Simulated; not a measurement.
Values are calculated unless marked as measured or tabulated.
Valence configurations of the neptunium ion Np2+ (all share [Rn]). Level of theory: scalar-relativistic Kohn-Sham, SCAN, spin-polarised, spherical densities, finite nucleus; open shells are filled with parallel spins first (spin-orbit coupling, left out, can overturn this in heavy ions); meta-GGA in the generalised Kohn-Sham scheme; Fermi nuclear charge, rms radius 5.7436 fm (a radial shooting solver on a logarithmic mesh with Libxc functionals). Energies are relative to 5f5; eigenvalues in eV for spin up.

valence          E (eV)  moment (Bohr magnetons)    e(5f)    e(6d)    e(7p)    e(7s)
5f5               0.000                        5  -15.184        -        -        -
5f3 6d2           7.175                        5  -21.881  -16.305        -        -
5f3 6d1 7p1      12.991                        5  -24.831  -18.368  -12.410        -
5f4 6d1           2.613                        5  -18.409  -14.931        -        -
5f2 6d1 7s1 7p1  21.229                        5  -30.188  -21.102  -13.343  -20.135
5f4.5 7p0.5       3.321                        5  -18.209        -  -10.788        -
5f4 7p1           7.530                        5  -21.291        -  -11.943        -
5f3 7p2          19.214                        5  -27.688        -  -13.759        -
5f2 6d1 7p2      27.899                        5  -31.492  -21.730  -14.129        -

NIST lists [Rn] 5f5 as the ground configuration; this level of theory agrees among the configurations tried. The energies are those of spherical high-spin densities, not of single terms. No valid solution was reached for [Rn] 5f4 7s1.

Cost: 10 timed runs behind this (1 unconverged or failed) lasted 0.29 to 0.41 s of wall time each (median 0.36 s), on one thread (processor not recorded).
